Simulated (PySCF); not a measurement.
Results of a calculation; reference values are marked as such.
SiGeH5NOF

SiGeH5NOF is a small molecule (built as: Ge site whose three back bonds go to SiH3, F, NH2; end group O), neutral, doublet. The structure, one conformer, was relaxed in the gas phase by PBE0-D3(BJ)/def2-SVP. No frequency run checks that it is a minimum.

SMILES: [NH2][Ge]([O])([F])[SiH3]

```xyz
10

Ge   -0.295   -0.750   -0.056
Si    1.528    0.805   -0.154
F    -0.435   -1.485   -1.629
N    -2.002   -0.319    0.348
O     0.322   -1.883    1.162
H     2.799    0.063   -0.385
H     1.580    1.554    1.135
H     1.259    1.748   -1.279
H    -2.166    0.122    1.247
H    -2.547    0.120   -0.387
```
Atom numbers follow the order of the file, from 1.

EPR values by unrestricted B3LYP, IGLO-III on F N O Si, def2-TZVP-core on Ge, pcH-1 on H (-core: s and p functions uncontracted, three tight s functions added).

Predict g and the largest hyperfine couplings. Where does the spin sit?

g = 2.0027, 2.0154, 2.0298. The spin sits on O5 (92 %, bonded to 1 Ge) by Mulliken populations.
```
atom  isotope  isotropic (MHz)  dipolar, principal values (MHz)
  O5      17O            -39.1             -252.9, 125.9, 127.0
 Si2     29Si            -47.1                  -18.8, 8.9, 9.9
  H8       1H             33.7                  -1.8, -0.3, 2.2
  F3      19F              4.6               -13.5, -10.6, 24.1
 Ge1     73Ge             15.2                   -2.5, 0.6, 1.9
  H6       1H             -4.8                  -2.5, -1.2, 3.6
```

How do the isotropic couplings move with BHandHLYP?

O5 -39.1 to -61.7 MHz, Si2 -47.1 to -33.2 MHz, H8 33.7 to 22.0 MHz, F3 4.6 to -0.7 MHz.

Hyperfine couplings lack scalar relativity, which matters from Cu on.

Time and hardware: of two timed runs behind this (inputs of 10 atoms), the shorter needed 2.6 min of wall time and the longer 2.8 min, on one thread of Arm Neoverse V1. The hosts were shared with other jobs, which can slow a run.
